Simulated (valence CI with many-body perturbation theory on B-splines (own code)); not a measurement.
## Energy levels of Fl⁹⁹⁺

Method: relativistic CI+MBPT: five valence electrons over a frozen Dirac-Fock core [Ne], radial functions for each j: 11 s, 11 p, 10 d, 8 f, 5 g, 2 h, with the one-electron correlation potential Σ1 (screened to all orders), the two-electron term Σ2, the three-electron term Σ3, Breit, model QED; selected single and double excitations, second order for the rest, scaled by the run's own slope (own B-spline code, finite nucleus).

The last digits are not significant, and no measured levels were compared; by estimate large intervals hold to a few tenths of a per cent, small ones and those within an open d or f shell to about a per cent. Among the levels kept, up to 4000 cm⁻¹ of a level comes from second order outside the variational space, and about a tenth of that is noise between levels of different J, which matters for small intervals. The start configuration was taken from a lighter ion of the sequence.

Levels 46 to 90 of 194, with energies above the lowest level, (3s^2 3p1/2^2 3p3/2) J=3/2. "Leading %" is the weight of the configuration and term that name the level; weights of strongly mixed levels are sums over their largest components and can fall short. In the jj column 3d3/2^4 stands for four electrons in 3d with j = 3/2. Lifetimes count E1, E2, E3, M1 and M2 decay at the calculated energies, and are blank where another channel may lead or the interval is too uncertain; long ones can be off by a factor of two.

| No. | Configuration | Term | J | E (Ry) | Leading % | Second component | Lifetime | Leading jj |
| --- | --- | --- | --- | --- | --- | --- | --- | --- |
| 46 | 3s.3p3.3d | 2P° | 3/2 | 345.80 | 27 | 11 % 3s.3p3.3d 2D° | 23.0 fs | 3s 3p1/2^2 3p3/2 3d5/2 (80 %) |
| 47 | 3s2.3p.3d2 | 4G° | 5/2 | 346.25 | 14 | 12 % 3s2.3p.3d2 2D° | 43.3 fs | 3s^2 3p1/2 3d3/2 3d5/2 (63 %) |
| 48 | 3s2.3p.3d2 | 4D° | 3/2 | 346.61 | 43 | 18 % 3s2.3p.3d2 2D° | 110 fs | 3s^2 3p1/2 3d3/2 3d5/2 (96 %) |
| 49 | 3s2.3p.3d2 | 2H° | 9/2 | 346.88 | 57 | 30 % 3s2.3p.3d2 2G° | 261 fs | 3s^2 3p1/2 3d3/2 3d5/2 (99 %) |
| 50 | 3s2.3p.3d2 | 4P° | 1/2 | 347.16 | 44 | 26 % 3s2.3p.3d2 4D° | 220 fs | 3s^2 3p1/2 3d3/2 3d5/2 (89 %) |
| 51 | 3s2.3p.3d2 | 4D° | 5/2 | 352.71 | 14 | 13 % 3s2.3p.3d2 4F° | 2.44 fs | 3s^2 3p1/2 3d3/2 3d5/2 (71 %) |
| 52 | 3s2.3p.3d2 | 2F° | 7/2 | 352.86 | 42 | 24 % 3s2.3p.3d2 2G° | 2.79 fs | 3s^2 3p1/2 3d3/2 3d5/2 (82 %) |
| 53 | 3s2.3p.3d2 | 2P° | 3/2 | 353.87 | 23 | 17 % 3s2.3p.3d2 4D° | 2.48 fs | 3s^2 3p1/2 3d3/2 3d5/2 (78 %) |
| 54 | 3s.3p2.3d2 | 4F | 7/2 | 371.10 | 29 | 12 % 3s.3p2.3d2 6F | 270 fs | 3s 3p1/2^2 3d3/2 3d5/2 (100 %) |
| 55 | 3s.3p2.3d2 | 4F | 5/2 | 371.50 | 25 | 13 % 3s.3p2.3d2 6G | 261 fs | 3s 3p1/2^2 3d3/2 3d5/2 (100 %) |
| 56 | 3s.3p2.3d2 | 4P | 3/2 | 372.50 | 30 | 21 % 3s.3p2.3d2 6D | 252 fs | 3s 3p1/2^2 3d3/2 3d5/2 (100 %) |
| 57 | 3s.3p2.3d2 | 2G | 9/2 | 373.17 | 32 | 14 % 3s.3p2.3d2 4F | 252 fs | 3s 3p1/2^2 3d3/2 3d5/2 (100 %) |
| 58 | 3s.3p2.3d2 | 2F | 5/2 | 373.80 | 26 | 12 % 3s.3p2.3d2 4G | 241 fs | 3s 3p1/2^2 3d3/2 3d5/2 (100 %) |
| 59 | 3s.3p2.3d2 | 2G | 7/2 | 374.43 | 35 | 21 % 3s.3p2.3d2 4H | 241 fs | 3s 3p1/2^2 3d3/2 3d5/2 (100 %) |
| 60 | 3s.3p2.3d2 | 2P | 3/2 | 374.97 | 23 | 8 % 3s.3p2.3d2 4D | 234 fs | 3s 3p1/2^2 3d3/2 3d5/2 (100 %) |
| 61 | 3s.3p2.3d2 | 2P | 1/2 | 375.77 | 34 | 20 % 3s.3p2.3d2 4D | 224 fs | 3s 3p1/2^2 3d3/2 3d5/2 (100 %) |
| 62 | 3s2.3p.3d2 | 4D° | 7/2 | 390.97 | 41 | 27 % 3s2.3p.3d2 2F° | 123 fs | 3s^2 3p1/2 3d5/2^2 (99 %) |
| 63 | 3s2.3p.3d2 | 2G° | 9/2 | 391.54 | 39 | 25 % 3s2.3p.3d2 4G° | 138 fs | 3s^2 3p1/2 3d5/2^2 (100 %) |
| 64 | 3s2.3p.3d2 | 2P° | 3/2 | 392.47 | 30 | 24 % 3s2.3p.3d2 2D° | 117 fs | 3s^2 3p1/2 3d5/2^2 (99 %) |
| 65 | 3s2.3p.3d2 | 2F° | 5/2 | 392.79 | 39 | 30 % 3s2.3p.3d2 2D° | 124 fs | 3s^2 3p1/2 3d5/2^2 (100 %) |
| 66 | 3s2.3p.3d2 | 2P° | 1/2 | 395.99 | 70 | 21 % 3s2.3p.3d2 4D° | 110 fs | 3s^2 3p1/2 3d5/2^2 (99 %) |
| 67 | 3s.3p2.3d2 | 4F | 9/2 | 416.12 | 36 | 13 % 3s.3p2.3d2 6D | 140 fs | 3s 3p1/2^2 3d5/2^2 (100 %) |
| 68 | 3s.3p2.3d2 | 4P | 5/2 | 418.15 | 23 | 16 % 3s.3p2.3d2 2D | 126 fs | 3s 3p1/2^2 3d5/2^2 (100 %) |
| 69 | 3s.3p2.3d2 | 2F | 7/2 | 419.13 | 27 | 11 % 3s.3p2.3d2 2G | 132 fs | 3s 3p1/2^2 3d5/2^2 (100 %) |
| 70 | 3s.3p2.3d2 | 2D | 3/2 | 419.87 | 28 | 15 % 3s.3p2.3d2 4F | 120 fs | 3s 3p1/2^2 3d5/2^2 (100 %) |
| 71 | 3s.3p2.3d2 | 4P | 1/2 | 422.15 | 42 | 20 % 3s.3p2.3d2 2S | 105 fs | 3s 3p1/2^2 3d5/2^2 (100 %) |
| 72 | 3s2.3p2.4s | 4P | 1/2 | 446.56 | 45 | 33 % 3s2.3p2.4s 2S | 1.93 fs | 3s^2 3p1/2^2 4s (100 %) |
| 73 | 3s2.3p2.4p | 2P° | 1/2 | 457.22 | 48 | 37 % 3s2.3p2.4p 4D° | 5.12 fs | 3s^2 3p1/2^2 4p1/2 (100 %) |
| 74 | 3s2.3p3 | 2P° | 3/2 | 486.61 | 50 | 28 % 3s2.3p3 2D° | 804 fs | 3s^2 3p3/2^3 (99 %) |
| 75 | 3s.3p4 | 4P | 3/2 | 508.49 | 66 | 16 % 3s.3p4 2D | 13.3 fs | 3s 3p1/2 3p3/2^3 (83 %) |
| 76 | 3s.3p4 | 2D | 5/2 | 511.20 | 59 | 28 % 3s.3p4 4P | 12.0 fs | 3s 3p1/2 3p3/2^3 (87 %) |
| 77 | 3s.3p4 | 2P | 1/2 | 513.34 | 40 | 21 % 3s.3p4 4P | 8.65 fs | 3s 3p1/2 3p3/2^3 (61 %) |
| 78 | 3s.3p4 | 2P | 3/2 | 513.74 | 32 | 21 % 3s.3p4 2D | 5.15 fs | 3s 3p1/2 3p3/2^3 (72 %) |
| 79 | 3s2.3p2.3d | 2F | 7/2 | 517.31 | 40 | 29 % 3s2.3p2.3d 2G | 6.88 fs | 3s^2 3p3/2^2 3d3/2 (99 %) |
| 80 | 3s2.3p2.3d | 2D | 5/2 | 518.06 | 25 | 24 % 3s2.3p2.3d 4D | 4.07 fs | 3s^2 3p3/2^2 3d3/2 (87 %) |
| 81 | 3s2.3p2.3d | 4D | 3/2 | 519.16 | 25 | 16 % 3s2.3p2.3d 4P | 3.26 fs | 3s^2 3p3/2^2 3d3/2 (77 %) |
| 82 | 3s2.3p2.3d | 4P | 1/2 | 519.71 | 33 | 26 % 3s.3p4 2P | 2.15 fs | 3s^2 3p3/2^2 3d3/2 (61 %) |
| 83 | 3s2.3p2.3d | 2D | 3/2 | 520.84 | 52 | 13 % 3s.3p4 2D | 3.02 fs | 3s^2 3p3/2^2 3d3/2 (78 %) |
| 84 | 3s.3p3.3d | 6D° | 3/2 | 534.40 | 30 | 21 % 3s.3p3.3d 4D° | 26.9 fs | 3s 3p1/2 3p3/2^2 3d3/2 (88 %) |
| 85 | 3s.3p3.3d | 6D° | 1/2 | 535.41 | 48 | 19 % 3s.3p3.3d 4D° | 18.5 fs | 3s 3p1/2 3p3/2^2 3d3/2 (98 %) |
| 86 | 3s.3p3.3d | 4F° | 5/2 | 535.82 | 36 | 24 % 3s.3p3.3d 6D° | 21.7 fs | 3s 3p1/2 3p3/2^2 3d3/2 (97 %) |
| 87 | 3s.3p3.3d | 4G° | 7/2 | 537.24 | 38 | 18 % 3s.3p3.3d 4F° | 13.8 fs | 3s 3p1/2 3p3/2^2 3d3/2 (100 %) |
| 88 | 3s.3p3.3d | 2G° | 9/2 | 538.87 | 50 | 38 % 3s.3p3.3d 4G° | 17.1 fs | 3s 3p1/2 3p3/2^2 3d3/2 (99 %) |
| 89 | 3p5 | 2P° | 3/2 | 539.27 | 31 | 14 % 3s.3p3.3d 4F° | 8.59 fs | 3s 3p1/2 3p3/2^2 3d3/2 (63 %) |
| 90 | 3s.3p3.3d | 4F° | 3/2 | 540.27 | 33 | 16 % 3p5 2P° | 6.20 fs | 3s 3p1/2 3p3/2^2 3d3/2 (78 %) |

Cost: a run of the calculation behind this needed 2.8 min of wall time on one thread of Arm Neoverse V1. The host was shared with other jobs, which can slow a run.
